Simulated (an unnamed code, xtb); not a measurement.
## Redistribution: C2H5Br + CHI3 → C2H5I + CHBrI2

Species: C2H5Br (bromoethane) `CCBr`, singlet; CHI3 (iodoform) `IC(I)I`, singlet; C2H5I (iodoethane) `CCI`, singlet; CHBrI2 `BrC(I)I`, singlet. The partners trade Br for I; both sit on C, so the bond types are kept.

Shapes, held fixed at every level: PBE0-D4/def2-TZVP. Programs: unnamed code, xtb 6.7.1. The zero-point and thermal change to 298 K, harmonic and unscaled (PBE0-D4/def2-TZVP), is -0.4 kJ/mol.

| level | kind | ΔH(298 K) (kJ/mol) | less CCSD(T)/def2-TZVPP | core time (sum over the molecules) |
| --- | --- | --- | --- | --- |
| GFN1-xTB | semi-empirical | +2.9 | +0.3 | – |
| SPW92/def2-TZVPP | LDA | +0.3 | -2.3 | 20 s |
| r2SCAN-D4/def2-TZVPP | meta-GGA | +1.2 | -1.4 | 77 s |
| BHLYP-D4/def2-TZVPP | global hybrid | +4.8 | +2.2 | 61 s |
| wB97X-V/def2-TZVPP | range-separated hybrid | +2.9 | +0.3 | 2 min |
| MP2/def2-TZVPP | perturbation theory | +4.6 | +2.0 | – |
| CCSD(T)/def2-SVP | coupled cluster or CI | +1.1 | -1.5 | 1.8 min |
| CCSD/def2-TZVPP | coupled cluster or CI | +2.6 | 0.0 | – |
| CCSD(T)/def2-TZVPP | coupled cluster or CI | +2.6 | 0.0 | 40 min |

The highest level, CCSD(T)/def2-TZVPP, gives ΔH(298 K) = +2.6 kJ/mol; the levels span +0.3 to +4.8. That is about zero within the method's error. The column of differences is taken from that level and isn't an error. No measured value is set beside it here. For atoms past krypton def2 sets carry core potentials with scalar relativity. Relativity is left out for Br unless named. Correlated rows may include outer-core shells of Br, I, which these sets cover unevenly. Core time is wall time times threads, on shared x86 and Arm servers, and rough.

Timing: 52 timed runs behind this, on 1 to 4 threads of various AMD EPYC, Arm Neoverse and Intel Xeon processors (where recorded). For example: CCSD(T)/def2-TZVPP single point in the unnamed code (4 runs, 5 to 8 atoms), 27 s to 4.8 min each on 2 to 4 threads. The times give a sense of scale, and aren't a controlled comparison. Some hosts were shared, so the times are rough. The unnamed code was a development build.
